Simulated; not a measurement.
Reaction (redistribution): `C[S][Al]([F])[SiH3]` + `C[S][Hf]([Cl])([S]C)[S]C` → `[F][Al]([SiH3])[Cl]` + `C[S][Hf]([S]C)([S]C)[S]C`

Gas-phase electronic energies from the program, PBE0-D4/def2-TZVP geometries. CCSD(T)/CBS is the MP2 limit (def2-TZVPP, def2-QZVPP) plus CCSD(T) − MP2 in def2-TZVPP, frozen cores. DFT in def2-TZVPP. B3LYP here is the variant with VWN-RPA as its local correlation; programs differ in this. def2 core potentials past Kr. For Hf outer-core shells are correlated without core-valence functions, which leaves a few kJ/mol of doubt a bond. One conformer a species, not always the lowest. Close contacts that the SMILES don't draw, and that count in the energies: H···Hf 2.72 Å in `C[S][Hf]([Cl])([S]C)[S]C`; H···Hf 2.72 Å in `C[S][Hf]([S]C)([S]C)[S]C`.

```json
{"level": "PBE0-D4", "ΔE (kcal/mol)": "6.7"}
{"level": "ωB97X-V", "ΔE (kcal/mol)": "6.8"}
{"level": "B2PLYP", "ΔE (kcal/mol)": "6.2"}
{"level": "PBE", "ΔE (kcal/mol)": "7.1"}
{"level": "PBE0", "ΔE (kcal/mol)": "7.4"}
{"level": "B3LYP", "ΔE (kcal/mol)": "6.8"}
{"level": "HF/def2-TZVPP", "ΔE (kcal/mol)": "7.1"}
{"level": "HF/def2-QZVPP", "ΔE (kcal/mol)": "7.0"}
```

What does CCSD(T)/CBS give? (Best estimate.)

Computed: +5.9 kcal/mol. The listed levels differ from it by 0.8, 0.9, 0.3, 1.2, 1.5, 0.9, 1.2, 1.1 kcal/mol.

Largest T1 diagnostic among the species: 0.015.

The D4 term adds −0.9 kcal/mol with B3LYP and −0.7 kcal/mol with PBE0; it sums over pairs of atoms, weighted by their polarisabilities, and B3LYP, whose exchange is more repulsive, gets the larger term. In def2-TZVPP, CCSD(T) changes the Hartree–Fock value by −1.2 kcal/mol (the triples alone add −0.3 kcal/mol) and MP2 changes it by −1.5 kcal/mol.

CCSD(T)/CBS has its own doubt, a few kJ/mol and more with outer-core shells, so smaller differences from it don't rank the levels.

Wall-clock times of runs on species here (7 to 21 atoms): PBE0-D4/def2-TZVPP single point (4 runs), 3.5 to 4.7 s each on 2 to 4 threads, plus one NVIDIA H100 GPU for 2 of the runs; PBE0-D4/def2-TZVP vibrational analysis, 62 s on 2 threads. They ran on AMD EPYC 7R13 or Arm Neoverse V1 (where recorded). Some hosts and some GPUs were shared, so the times are rough. The program was a development build.
